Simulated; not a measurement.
Reactions of C3H8SSi (`C[SiH2]C(C)=S`).

Computed with an electronic-structure code on PBE0-D4/def2-TZVP structures; ΔE is electronic, products minus reactants. CCSD(T)/CBS is the MP2 limit (def2-TZVPP, def2-QZVPP) plus CCSD(T) − MP2 in def2-TZVPP, frozen cores. This one scheme is used for every species, atoms too. DFT in def2-TZVPP. Open shells (•) are unrestricted, without spin–orbit coupling. Spin–orbit coupling would lower the free atoms: a little for C, S, Si. For Ge, Se outer-core shells are correlated without core-valence functions, so the limit isn't a true one: a few kJ/mol of doubt a bond, and 10 to 20 or more in all where bonds break to atoms. Scalar relativity is left out up to krypton. Each species was taken in one conformer, which may not be the lowest.

```tsv
reaction	B2PLYP (kcal/mol)	CCSD(T)/CBS(def2) (kcal/mol)
`C[SiH2]C(C)=S` + `CBC` → `C[SiH2]B(C)C` + `CC=S`	5.8	5.8
`C[SiH2]C(C)=S` + `F[SiH]([SiH3])[SiH3]` → `C[SiH2][SiH](F)[SiH3]` + `CC([SiH3])=S`	1.9	2.2
`C[SiH2]C(C)=S` + `CC[SeH]` → `CC[Se][SiH2]C` + `CC=S`	-14.9	-15.3
`C[SiH2]C(C)=S` → `CC([SiH3])=S` + `[CH2]` (triplet)	113.1	115.9
`C[SiH2]C(C)=S` + H₂S → `C[SiH2]C(=S)S` + CH₄	-8.1	-6.5
`C[SiH2]C(C)=S` → 3 C• + 8 H• + S• + Si•	1127.7	1140.7
`C[SiH2]C(C)=S` + H₂ → `CC([SiH3])=S` + CH₄	-6.3	-4.4
`C[SiH2]C(C)=S` + `[NH2][GeH3]` → `C[SiH2][NH][GeH3]` + `CC=S`	-14.9	-14.2
`C[SiH2]C(C)=S` → `CC=S` + `C[SiH]`	54.1	56.5
`C[SiH2]C(C)=S` + `N[SiH2]F` → `C[SiH2]N[SiH2]F` + `CC=S`	-14.4	-13.7
```

Largest T1 diagnostic: 0.016, for `C[SiH2]C(=S)S`.

Wall times of runs on species here (2 to 16 atoms): PBE0-D4/def2-TZVPP single point (19 runs), 0.05 to 8.5 s each on 2 to 4 threads, plus one NVIDIA H100 GPU for 2 of the runs; PBE0-D4/def2-TZVP vibrational analysis (14 runs), 0.15 s to 3.8 min each on 2 to 4 threads. They ran on various AMD EPYC, Arm Neoverse and Intel Xeon processors (where recorded). Some hosts and some GPUs were shared, and the program was a development build.
